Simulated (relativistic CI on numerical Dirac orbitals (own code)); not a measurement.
Line list: Electric-dipole lines, Lr LV

Calculated at this level of theory: Dirac-Coulomb-Breit CI, separate exchange-only KLI orbitals for each configuration, model QED, unscaled Slater integrals (own radial code, finite nucleus).

Configuration list (outside the closed core [Ar] 3d10): 4s2 4p6 4d10 4f3, 4s2 4p6 4d9 4f4, 4s2 4p5 4d10 4f4, 4s2 4p6 4d10 4f2 5s, 4s2 4p6 4d10 4f2 5p, 4s2 4p6 4d10 4f 5s2, 4s 4p6 4d10 4f4, 4s2 4p6 4d9 4f3 5s, 4s2 4p6 4d10 4f 5s 5p, 4s2 4p6 4d10 4f2 5d, 4s2 4p6 4d9 4f2 5s2, 4s2 4p6 4d10 4f2 6s, 4s 4p6 4d10 4f2 5s2. Levels of other configurations are missing.

```csv
λ vac (Å),Lower,Upper,A (s⁻¹),gf,Branching (%)
29.463,4s2 4p6 4d10 4f3 4I°_9/2 [1],4s2 4p6 4d9 4f4 2I_11/2 [200],3.99e+10,6.24e-02,87.3
29.532,4s2 4p6 4d10 4f3 4I°_9/2 [1],4s2 4p6 4d9 4f4 4H_11/2 [191],2.21e+10,3.46e-02,72.0
29.839,4s2 4p6 4d10 4f3 4I°_9/2 [1],4s2 4p6 4d9 4f4 4I_9/2 [159],7.69e+11,1.03e+00,98.6
29.856,4s2 4p6 4d10 4f3 4I°_9/2 [1],4s2 4p6 4d9 4f4 4I_9/2 [157],7.18e+11,9.59e-01,98.9
29.870,4s2 4p6 4d10 4f3 4I°_9/2 [1],4s2 4p6 4d9 4f4 4H_11/2 [153],1.75e+10,2.81e-02,68.1
29.943,4s2 4p6 4d10 4f3 4I°_9/2 [1],4s2 4p6 4d9 4f4 4F_9/2 [149],7.13e+10,9.58e-02,91.3
29.994,4s2 4p6 4d10 4f3 4I°_9/2 [1],4s2 4p6 4d9 4f4 4H_11/2 [146],2.48e+10,4.01e-02,93.8
30.104,4s2 4p6 4d10 4f3 4I°_9/2 [1],4s2 4p6 4d9 4f4 4G_7/2 [139],1.71e+11,1.86e-01,96.5
30.150,4s2 4p6 4d10 4f3 4I°_9/2 [1],4s2 4p6 4d9 4f4 4H_7/2 [136],6.78e+11,7.39e-01,93.7
30.227,4s2 4p6 4d10 4f3 4I°_9/2 [1],4s2 4p6 4d9 4f4 4G_7/2 [131],1.02e+11,1.12e-01,82.6
30.290,4s2 4p6 4d10 4f3 2D°_3/2 [2],4s2 4p6 4d9 4f4 4F_3/2 [183],5.05e+11,2.78e-01,69.5
30.291,4s2 4p6 4d10 4f3 4I°_9/2 [1],4s2 4p6 4d9 4f4 2G_9/2 [128],2.30e+10,3.16e-02,85.5
30.360,4s2 4p6 4d10 4f3 2D°_3/2 [2],4s2 4p6 4d9 4f4 4D_3/2 [176],7.00e+10,3.87e-02,52.3
30.391,4s2 4p6 4d10 4f3 4I°_9/2 [1],4s2 4p6 4d9 4f4 2G_9/2 [127],2.35e+10,3.26e-02,87.3
30.440,4s2 4p6 4d10 4f3 2D°_3/2 [2],4s2 4p6 4d9 4f4 2D_5/2 [167],5.90e+10,4.92e-02,89.7
30.455,4s2 4p6 4d10 4f3 4I°_9/2 [1],4s2 4p6 4d9 4f4 4F_7/2 [123],5.11e+10,5.68e-02,89.1
30.504,4s2 4p6 4d10 4f3 2D°_3/2 [2],4s2 4p6 4d9 4f4 2F_5/2 [161],5.69e+10,4.76e-02,79.5
30.740,4s2 4p6 4d10 4f3 4G°_5/2 [3],4s2 4p6 4d9 4f4 4F_3/2 [183],2.10e+11,1.19e-01,28.9
30.839,4s2 4p6 4d10 4f3 2D°_3/2 [2],4s2 4p6 4d9 4f4 4D_3/2 [137],5.96e+10,3.40e-02,62.6
31.315,4s2 4p6 4d10 4f3 4G°_5/2 [3],4s2 4p6 4d9 4f4 4H_7/2 [136],4.21e+10,4.95e-02,5.8
```

Terms are leading LS components. Brackets give the number of a level in order of energy, since labels repeat. The list gives strong lines, with weight on those to low levels, without lines whose two gauges differ by over a factor of 2.5, among the lowest 200 of 2977 levels, so that lines to higher ones, which can be the strongest, are missing. Levels whose partners in the same complex of configurations lie outside the list can be far off, and so can their lines. Rates are taken at the computed energies, electric ones in the length gauge.

At this charge energies of transitions that change n are usually good to better than 1 %, and those within a shell (Δn = 0) to a few per cent.

LS names give the leading component of a level, which can be under half, so a name can repeat, a term be missing and a line seem to break the LS rules.

The calculation behind this took 2.3 s of wall time on one thread (processor not recorded).
